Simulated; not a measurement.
Reactions of `C[CH2][AlH][O][SiH3]`.

Gas-phase electronic energies from the program, PBE0-D4/def2-TZVP geometries. CCSD(T)/CBS is the MP2 limit (def2-TZVPP, def2-QZVPP) plus CCSD(T) − MP2 in def2-TZVPP, frozen cores. This one scheme is used for every species. Functionals use def2-TZVPP. Triplets are unrestricted, without spin–orbit coupling. For Br outer-core shells are correlated without core-valence functions, which leaves a few kJ/mol of doubt a bond. Scalar relativity is left out up to krypton. One conformer a species, not always the lowest.

```csv
reaction,ωB97X-V (kcal/mol),CCSD(T)/CBS(def2) (kcal/mol)
`C[CH2][AlH][O][SiH3]` + `C#[C][Al]([Cl])[Cl]` → `C#[C][AlH][CH2]C` + `[SiH3][O][Al]([Cl])[Cl]`,1.2,1.1
`C[CH2][AlH][O][SiH3]` + `CN[SiH2]F` → `C[NH][AlH][O][SiH3]` + `CC[SiH2]F`,-7.5,-7.7
`C[CH2][AlH][O][SiH3]` → `[AlH2][O][SiH3]` + ethylene,35.1,32.6
`C[CH2][AlH][O][SiH3]` → `[CH3][AlH][O][SiH3]` + `[CH2]` (triplet),102.5,100.0
`C[CH2][AlH][O][SiH3]` + H₂ → `[CH3][AlH][O][SiH3]` + CH₄,-20.5,-20.3
`C[CH2][AlH][O][SiH3]` + HBr → `[SiH3][O][AlH][Br]` + ethane,-42.8,-43.5
`C[CH2][AlH][O][SiH3]` → `C[SiH2][Al]([CH3])[OH]`,12.3,12.0
`C[CH2][AlH][O][SiH3]` → `CO[CH2][AlH][SiH3]`,90.4,94.2
`C[CH2][AlH][O][SiH3]` → `C[SiH2][AlH][CH2]O`,72.9,75.0
`C[CH2][AlH][O][SiH3]` + `[OH][Al]([OH])[Br]` → `C[O][Al]([OH])[Br]` + `[CH3][AlH][O][SiH3]`,9.0,10.5
```

Largest T1 diagnostic: 0.012, for `CO[CH2][AlH][SiH3]`.

Wall times of runs on species here (2 to 14 atoms): PBE0-D4/def2-TZVPP single point (21 runs), 0.05 to 6 s each on 2 to 4 threads; PBE0-D4/def2-TZVP vibrational analysis (17 runs), 0.15 s to 4.7 min each on 2 to 4 threads, plus one NVIDIA H100 GPU for 2 of the runs. They ran on various AMD EPYC, Arm Neoverse and Intel Xeon processors (where recorded). Some hosts and some GPUs were shared, and the program was a development build.
